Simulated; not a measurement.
Values are calculated unless marked as measured or tabulated.
Ar III, 16 electrons, occupied as [Ne] 3s1 3p4 4s1 (not the ground configuration). Code: a radial shooting solver on a logarithmic mesh with Libxc functionals. Model: non-relativistic Kohn-Sham, PBEsol, spin-polarised, spherical densities, point nucleus; open shells are filled with parallel spins first.

X-ray form factor f0, the Fourier transform of the density (f0(0) = 16):

sin(theta)/lambda (1/angstrom)  f0 (electrons)
0.05                                    15.568
0.1                                     14.513
0.15                                    13.277
0.2                                     12.116
0.25                                    11.082
0.3                                     10.166
0.4                                      8.690
0.5                                      7.647
0.6                                      6.872
0.8                                      5.583
1                                        4.407
1.25                                     3.218
1.5                                      2.410
2                                        1.608

The run behind this took 0.16 s (wall time) on one thread (processor not recorded).
